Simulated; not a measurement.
`[CH3][AlH][CH3]` and `[CH3][AlH][CH2]S` differ in one atom or group.

PBE0-D4/def2-TZVP geometries, multiplicity 1. Each molecule was computed in one conformer, which needn't be the lowest.

```tsv
property	`[CH3][AlH][CH3]`
HOMO–LUMO gap (ωB97M-V/def2-TZVPP) / eV	10.72
LUMO energy (PBE/def2-TZVPP) / eV	-1.61
HOMO–LUMO gap (PBE/def2-TZVPP) / eV	4.88
LUMO energy (ωB97M-V/def2-TZVPP) / eV	0.71
HOMO energy (PBE/def2-TZVPP) / eV	-6.49
LUMO energy (B3LYP/def2-TZVPP) / eV	-1.07
```

**Question.** What does the change do to each property? (An estimate is asked.)

**Answer.** Computed: 
```tsv
property	`[CH3][AlH][CH2]S`	shift
HOMO–LUMO gap (ωB97M-V/def2-TZVPP) / eV	10.59	-0.13
LUMO energy (PBE/def2-TZVPP) / eV	-1.02	0.59
HOMO–LUMO gap (PBE/def2-TZVPP) / eV	4.81	-0.07
LUMO energy (ωB97M-V/def2-TZVPP) / eV	1.43	0.72
HOMO energy (PBE/def2-TZVPP) / eV	-5.82	0.67
LUMO energy (B3LYP/def2-TZVPP) / eV	-0.37	0.70
```

With PBE0 the HOMO rises by 0.77 eV and the LUMO rises by 0.71 eV, so the gap narrows by about 0.06 eV. PBE moves the HOMO by 0.67 eV and ωB97M-V by 0.84 eV.

B3LYP here is the variant with VWN-RPA as its local correlation; programs differ in this.

Positive LUMOs are unbound, so they and the gaps depend on the basis.

Wall-clock times of runs on species here (10 to 11 atoms): PBE0-D4/def2-TZVPP single point (2 runs), 2.5 to 5 s each; PBE0-D4/def2-TZVP vibrational analysis (2 runs), 90 s to 3.6 min each. They ran on 2 threads of Arm Neoverse V1 (where recorded). Some hosts were shared, so the times are rough. The program was a development build.
